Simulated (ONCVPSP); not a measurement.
**PW91 ONCV dataset for selenium (Se), scalar-relativistic all-electron reference.**

* Element: selenium
* Generator: ONCVPSP 4.0.1
* Type: optimised norm-conserving Vanderbilt (ONCV)
* Functional: PW91
* Relativity: scalar-relativistic
* Frozen core: [Ar] 3d10
* Valence charge: 6
* Reference configuration: 4s2 4p3 (charge +1)
* Partial waves: 4s: rc 1.45 bohr, ncon 4, nbas 8, qcut 3.7 1/bohr, 1 projector; 4p: rc 1.85 bohr, ncon 4, nbas 9, qcut 3.5 1/bohr, 2 projectors, debl 0.6 Ha; d scattering state at 0.22 Ha: rc 2.00 bohr, ncon 4, nbas 9, qcut 4.4 1/bohr, 2 projectors, debl 1 Ha
* Local potential: polynomial inside 1.40 bohr (lpopt 5, dvloc0 0 Ha)
* Core correction: none

All-electron outer shells of the reference configuration (PW91, scalar-relativistic, ld1.x):

| shell | level (eV) | outermost node (bohr) | outermost maximum (bohr) |
| --- | --- | --- | --- |
| 3p | -163.56 | 0.21 | 0.50 |
| 3d | -63.72 | – | 0.45 |
| 4s | -26.95 | 0.70 | 1.49 |
| 4p | -15.47 | 0.74 | 1.75 |

Calculated quality:

| Property | Result |
| --- | --- |
| Cutoffs needed | 44 Ha and 78 Ha (the cutoffs (Ha) at which the residual kinetic energy of the hardest occupied pseudo-wave falls to 1 and 0.1 mHa per electron) |
| Ghost test | no bound ghost flagged; GHOST(+) flagged for s at 21.7 eV |
| Largest excitation error | -5.5 meV (all-electron minus pseudo) for 4s2 4p1, out of 4 test configurations |

Generation and tests took about 3.9 s on one core of a shared server CPU.
